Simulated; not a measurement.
Results of a calculation; reference values are marked as such.
Initial-state core-level shifts of the bohrium ion Bh+ when its valence configuration changes from [Rn] 5f14 6d4 7s2. Level of theory: Dirac Kohn-Sham, LDA (Slater exchange, Perdew-Wang correlation), spin-unpolarised, spherical densities, point nucleus; open shells fill j = l - 1/2 first (a radial shooting solver on a logarithmic mesh with Libxc functionals). Shifts are changes of the shell-averaged eigenvalues in eV (positive: less bound).

| valence | 2p | 4s | 4f | 6s |
|---|---|---|---|---|
| 5f14 6d3 7s2 7p1 | -3.261 | -3.220 | -3.218 | -3.174 |
| 5f14 6d4 7s1 7p1 | -1.149 | -1.159 | -1.159 | -1.142 |
| 5f14 6d5 7s1 | +1.458 | +1.449 | +1.449 | +1.467 |
| 5f14 6d5 7s0.5 7p0.5 | +0.888 | +0.873 | +0.873 | +0.899 |
| 5f12 6d4 7s2 7p2 | -21.581 | -22.618 | -22.667 | -14.745 |
| 5f13.5 6d3.5 7s2 7p1 | -6.890 | -7.124 | -7.135 | -5.263 |
| 5f14 6d6 | +2.770 | +2.756 | +2.757 | +2.803 |
| 5f13.5 6d4.5 7s2 | -3.824 | -4.084 | -4.097 | -2.270 |
| 5f14 6d4 7s1.5 7p0.5 | -0.580 | -0.585 | -0.585 | -0.576 |

Time and hardware: 10 timed runs behind this needed 0.18 to 0.19 s of wall time each (median 0.18 s), on one thread (processor not recorded).
